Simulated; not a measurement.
Values are calculated unless marked as measured or tabulated.
S, configuration [Ne] 3s2 3p4. Code: a radial shooting solver on a logarithmic mesh with Libxc functionals. Model: scalar-relativistic Kohn-Sham, SCAN, spin-unpolarised, spherical densities, finite nucleus; meta-GGA in the generalised Kohn-Sham scheme; Fermi nuclear charge, rms radius 3.2611 fm.

Local quantities along the radius. ELF = 1/(1 + alpha^2) is the electron localisation function; alpha = (tau - tau_W)/tau_unif compares the Pauli kinetic energy density with that of the uniform gas; r v_xc is r times the local exchange-correlation potential (hartree bohr, multiplicative part alone); 4 pi r^2 rho is in e/bohr. tau is taken from the large components.

| r (bohr) | ELF | alpha | r v_xc | 4 pi r^2 rho |
|---|---|---|---|---|
| 0.00403 | 1.000 | 0.01058 | -0.09342 | 0.4990 |
| 0.005123 | 1.000 | 0.01097 | -0.1094 | 0.7761 |
| 0.006565 | 1.000 | 0.01159 | -0.1300 | 1.213 |
| 0.008412 | 1.000 | 0.01248 | -0.1555 | 1.871 |
| 0.01069 | 1.000 | 0.01373 | -0.1857 | 2.802 |
| 0.0137 | 1.000 | 0.01562 | -0.2233 | 4.166 |
| 0.01756 | 1.000 | 0.01846 | -0.2678 | 6.029 |
| 0.0225 | 0.999 | 0.02293 | -0.3193 | 8.431 |
| 0.02861 | 0.999 | 0.03002 | -0.3752 | 11.19 |
| 0.03666 | 0.998 | 0.04287 | -0.4376 | 14.20 |
| 0.04698 | 0.995 | 0.06763 | -0.5022 | 16.81 |
| 0.05972 | 0.986 | 0.1180 | -0.5658 | 18.26 |
| 0.07653 | 0.946 | 0.2396 | -0.6465 | 18.02 |
| 0.09807 | 0.772 | 0.5439 | -0.8052 | 16.05 |
| 0.1247 | 0.412 | 1.196 | -1.230 | 13.51 |
| 0.1598 | 0.227 | 1.844 | -0.5808 | 12.08 |
| 0.2047 | 0.331 | 1.423 | -0.7209 | 13.16 |
| 0.2624 | 0.637 | 0.7545 | -1.030 | 15.99 |
| 0.3335 | 0.819 | 0.4701 | -0.9739 | 17.72 |
| 0.4274 | 0.864 | 0.3962 | -1.028 | 15.96 |
| 0.5477 | 0.794 | 0.5091 | -1.081 | 10.90 |
| 0.6963 | 0.389 | 1.253 | -1.727 | 5.812 |
| 0.8922 | 0.082 | 3.342 | -0.6295 | 3.155 |
| 1.143 | 0.330 | 1.426 | -0.9136 | 3.107 |
| 1.453 | 0.794 | 0.5100 | -0.9466 | 3.554 |
| 1.863 | 0.851 | 0.4179 | -1.004 | 3.092 |
| 2.387 | 0.775 | 0.5385 | -1.009 | 1.912 |
| 3.059 | 0.545 | 0.9136 | -0.1082 | 0.8392 |
| 3.888 | 0.239 | 1.784 | -0.07488 | 0.2690 |
| 4.983 | 0.044 | 4.638 | -0.2403 | 0.05528 |
| 6.385 | 0.004 | 15.57 | -0.1558 | 0.007005 |

On this mesh the ELF has minima near r = 0.16, 0.89 bohr, which separate the shells, and maxima near 0.43 (0.86), 1.9 (0.85).

Self-consistent cycle (total energy in hartree, residual of the potential): 1: -399.149262, 2e+00; 2: -399.198242, 1e+00; 3: -399.237492, 2e-01; 4: -399.237504, 9e-02; 5: -399.237432, 2e-02; 6: -399.237424, 5e-03; 7: -399.237436, 9e-04; 8: -399.237442, 3e-04; 9: -399.237442, 3e-04; 10: -399.237442, 2e-04; 11: -399.237442, 1e-04; 12: -399.237441, 3e-05; 13: -399.237441, 2e-05; 14: -399.237441, 1e-05; 15: -399.237442, 1e-06.

Cost: the run behind this took 5.6 s on one thread (processor not recorded).
